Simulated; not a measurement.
The same molecule with X = Mg, Zn, Cd. PBE0-D4/def2-TZVP geometries, multiplicity 1.

Elements past krypton have def2 core potentials. Outer-core shells of Cd, Mg are correlated without core-valence functions. Scalar relativity is left out up to krypton. Spin–orbit coupling is left out.

```
 X        molecule  vertical ionisation energy (CCSD(T)/def2-TZVPP) / eV  mean X–Cl bond length / Å  LUMO energy (PBE0/def2-TZVPP) / eV  HOMO–LUMO gap (PBE/def2-TZVPP) / eV  HOMO energy (PBE/def2-TZVPP) / eV
Mg  `[Cl][Mg][Cl]`                                                 11.68                      2.169                               -1.79                                 5.12                              -7.63
Cd  `[Cl][Cd][Cl]`                                                 11.40                      2.264                               -2.18                                 4.45                              -7.52
```

Problem. Give the row for X = Zn, `[Cl][Zn][Cl]`. (Estimate.)

Solution. Computed: 
```tsv
X	molecule	vertical ionisation energy (CCSD(T)/def2-TZVPP) / eV	mean X–Cl bond length / Å	LUMO energy (PBE0/def2-TZVPP) / eV	HOMO–LUMO gap (PBE/def2-TZVPP) / eV	HOMO energy (PBE/def2-TZVPP) / eV
Zn	`[Cl][Zn][Cl]`	11.78	2.084	-1.64	5.18	-7.75
```

From Mg to Cd the vertical ionisation energy (CCSD(T)/def2-TZVPP) isn't monotonic: highest at Zn, lowest at Cd; the mean X–Cl bond length isn't monotonic: highest at Cd, lowest at Zn; the LUMO energy (PBE0/def2-TZVPP) isn't monotonic: highest at Zn, lowest at Cd; the HOMO–LUMO gap (PBE/def2-TZVPP) isn't monotonic: highest at Zn, lowest at Cd; the HOMO energy (PBE/def2-TZVPP) isn't monotonic: highest at Cd, lowest at Zn. Bonds lengthen as the atom grows down the group.

Wall-clock times of runs on species here (3 atoms): PBE0-D4/def2-TZVPP single point (3 runs), 0.85 to 1.7 s each on 2 to 4 threads; CCSD(T)/def2-TZVPP single point (2 runs), 2.1 to 6.5 s each on 2 threads; PBE0-D4/def2-TZVP vibrational analysis (3 runs), 5.5 to 10 s each on 2 to 4 threads; PBE0-D4/def2-TZVP relaxation (3 runs), 3.9 to 8 s each on 2 to 4 threads. The processor was Arm Neoverse V2 (where recorded). Some hosts were shared, and the program was a development build.
